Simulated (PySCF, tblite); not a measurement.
Isomers of C4H5ClFSi (doublet state). Computed with GFN2-xTB (tblite): harmonic, unscaled wavenumbers at the GFN2-xTB geometry, gas phase. The method is semi-empirical: single wavenumbers can be off by several per cent or more. Modes of hydrogen on silicon can be 10 to 20 % off. One conformer each. Open shells enter through the occupations alone, without spin polarisation, and single modes of such species can be off by tens of per cent.

Electronic energies: B3LYP/pcH-1 single points on the GFN2-xTB geometries (PySCF, gas phase).

| SMILES | electronic energy, lowest = 0 (kcal/mol) |
| --- | --- |
| FC1=C[C]1[SiH2]CCl | 64.2 |
| FC1=C[C@H]1[SiH]CCl | 66.3 |
| FC1=C[C@@H]1[SiH2][CH]Cl | 70.9 |
| FC1=C(Cl)C[SiH]C1 | 6.1 |
| FC1=[C][C@@H]1[SiH2]CCl | 89.5 |
| FC1=C(Cl)[CH][SiH2]C1 | 0.0 |

Q: How do GFN2-xTB zero-point energies change the relative energies?

A: 
| SMILES | ZPE (kcal/mol) | of it from modes above 1550 cm⁻¹ | electronic (kcal/mol) | with ZPE, lowest = 0 (kcal/mol) | lowest mode (cm⁻¹) | rings |
| --- | --- | --- | --- | --- | --- | --- |
| FC1=C(Cl)[CH][SiH2]C1 | 45.4 | 19.4 | 0.0 | 0.0 | 84 | 1 |
| FC1=C(Cl)C[SiH]C1 | 48.0 | 22.6 | 6.1 | 8.7 | 62 | 1 |
| FC1=C[C]1[SiH2]CCl | 43.7 | 22.3 | 64.2 | 62.5 | 38 | 1 |
| FC1=C[C@H]1[SiH]CCl | 46.1 | 23.3 | 66.3 | 67.0 | 26 | 1 |
| FC1=C[C@@H]1[SiH2][CH]Cl | 43.4 | 22.3 | 70.9 | 68.9 | 23 | 1 |
| FC1=[C][C@@H]1[SiH2]CCl | 43.7 | 22.2 | 89.5 | 87.8 | 20 | 1 |

The zero-point energies span 4.6 kcal/mol, from `FC1=C[C@@H]1[SiH2][CH]Cl` to `FC1=C(Cl)C[SiH]C1`. The order is unchanged.

Q: And how do the electronic energies of GFN2-xTB itself compare?

A: `FC1=C(Cl)[CH][SiH2]C1` 0.0; `FC1=C(Cl)C[SiH]C1` 6.3; `FC1=C[C]1[SiH2]CCl` 68.7; `FC1=C[C@H]1[SiH]CCl` 69.6; `FC1=C[C@@H]1[SiH2][CH]Cl` 73.1; `FC1=[C][C@@H]1[SiH2]CCl` 90.3 kcal/mol, lowest = 0. Against the energies above, taken from the same isomer `FC1=C(Cl)[CH][SiH2]C1`, the largest difference is 4.5 kcal/mol.

Q: What do entropy and thermal enthalpy add at 298.15 K and 1 bar (rigid rotor, harmonic oscillator, one conformer each)?

A: 
| SMILES | point group | symmetry number | S (cal/(mol K)) | H − H(0) (kcal/mol) | ZPE + H − H(0) − TS (kcal/mol) |
| --- | --- | --- | --- | --- | --- |
| FC1=C(Cl)[CH][SiH2]C1 | Cs | 1 | 88.5 | 5.49 | 24.5 |
| FC1=C(Cl)C[SiH]C1 | C1 | 1 | 88.5 | 5.38 | 27.0 |
| FC1=C[C]1[SiH2]CCl | C1 | 1 | 99.6 | 6.44 | 20.5 |
| FC1=C[C@H]1[SiH]CCl | C1 | 1 | 98.8 | 6.22 | 22.8 |

S holds R ln(2S + 1) for the spin.

Not tabulated: `FC1=C[C@@H]1[SiH2][CH]Cl` (lowest mode only 23 cm⁻¹); `FC1=[C][C@@H]1[SiH2]CCl` (lowest mode only 20 cm⁻¹).

Wall times with 12 atoms in the input: PySCF (6 runs), 57 s to 2.2 min each. They ran on one thread of various AMD EPYC, Arm Neoverse and Intel Xeon processors. Each time covers all that its run computed. The hosts were shared with other jobs.
